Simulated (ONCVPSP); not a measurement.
# potassium (K): ONCV pseudisation with PBE, scalar-relativistic reference atom.

ONCVPSP 4.0.1 input, shortened (lines: element, Z, core and valence counts, functional; n l f; lmax; l rc ep ncon nbas qcut; lloc lpopt rc5 dvloc0; l nproj debl; icmod fcfact rcfact), PBE, scalar-relativistic:

```
  K 19.00    4    1        4      upf
    1    0    2.00
    2    0    2.00
    2    1    6.00
    3    0    2.00
    3    1    6.00
    2
    0    1.80    0.27    5    8    2.80
    1    2.05    0.00    4    7    5.30
    2    2.20    0.05    4    9    3.80
    4    2    1.35   -1.00
    0    2    2.60
    1    3    3.70
    2    2    3.80
    1    0.65    0.00
```

(1) Does this generation succeed?

## Answers

(1) No. ONCVPSP 4.0.1 stopped with "optimize: ERROR ps0norm > uunorm, code will stop": the continuity conditions at rc already need more norm inside rc than the all-electron wave has, so norm conservation cannot be met. It happened in the s channel.

Time and hardware: the ONCVPSP run behind this lasted 0.21 s of wall time on one thread (processor not recorded).
